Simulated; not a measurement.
Reactions of CH7FGe2, SMILES `[F][GeH2][CH2][GeH3]`.

Calculated with an electronic-structure code (gas phase, PBE0-D4/def2-TZVP geometries, no zero-point term in ΔE). CBS: MP2 limit from def2 TZ/QZ plus the TZ coupled-cluster correction, frozen cores. This one scheme is used for every species. Functionals use def2-TZVPP. For Ge outer-core shells are correlated without core-valence functions, which leaves a few kJ/mol of doubt a bond. Scalar relativity is left out up to krypton. Each species was taken in one conformer, which may not be the lowest.

| reaction | CCSD(T)/CBS(def2) (kcal/mol) |
| --- | --- |
| `[F][GeH2][CH2][GeH3]` + H₂ → `[F][GeH3]` + `[CH3][GeH3]` | -3.6 |
| `[F][GeH2][CH2][GeH3]` + `[OH][GeH3]` → `[F][GeH2][O][GeH3]` + `[CH3][GeH3]` | -13.1 |
| `[F][GeH2][CH2][GeH3]` + `OC(F)(F)F` → `FC(F)(F)[O][GeH3]` + `[CH3][GeH2][F]` | ? |
| `[F][GeH2][CH2][GeH3]` + `C[SiH3]` → `C[SiH2][GeH2][F]` + `[CH3][GeH3]` | ? |
| `[F][GeH2][CH2][GeH3]` + `[OH][GeH3]` → `[GeH3][O][GeH3]` + `[CH3][GeH2][F]` | -9.4 |
| `[F][GeH2][CH2][GeH3]` + `C[SiH3]` → `C[SiH2][CH2][GeH3]` + `[F][GeH3]` | -0.2 |
| `[F][GeH2][CH2][GeH3]` + `C#CO` → `OC#[C][GeH3]` + `[CH3][GeH2][F]` | -7.4 |
| `[F][GeH2][CH2][GeH3]` + `C[SiH2]B(N)F` → `C[SiH2][GeH2][F]` + `NB(F)[CH2][GeH3]` | ? |
| `[F][GeH2][CH2][GeH3]` + `F[SiH2]F` → `F[SiH](F)[GeH3]` + `[CH3][GeH2][F]` | -2.9 |
| `[F][GeH2][CH2][GeH3]` + `F[SiH]1CO1` → `F[Si]1([GeH3])CO1` + `[CH3][GeH2][F]` | -6.2 |

Fill in the missing values. (Best estimate.)

Computed: `[F][GeH2][CH2][GeH3]` + `OC(F)(F)F` → `FC(F)(F)[O][GeH3]` + `[CH3][GeH2][F]`: -9.8 kcal/mol; `[F][GeH2][CH2][GeH3]` + `C[SiH3]` → `C[SiH2][GeH2][F]` + `[CH3][GeH3]`: -2.6 kcal/mol; `[F][GeH2][CH2][GeH3]` + `C[SiH2]B(N)F` → `C[SiH2][GeH2][F]` + `NB(F)[CH2][GeH3]`: -11.4 kcal/mol.

Largest T1 diagnostic: 0.013, for `F[Si]1([GeH3])CO1`.

Wall-clock times of runs on species here (2 to 14 atoms): PBE0-D4/def2-TZVPP single point (21 runs), 0.05 to 6 s each on 2 to 4 threads, plus one NVIDIA H100 GPU for one of the runs; PBE0-D4/def2-TZVP vibrational analysis (16 runs), 0.15 s to 3.1 min each on 2 to 4 threads. They ran on various AMD EPYC, Arm Neoverse and Intel Xeon processors (where recorded). Some hosts and some GPUs were shared, so the times are rough. The program was a development build.
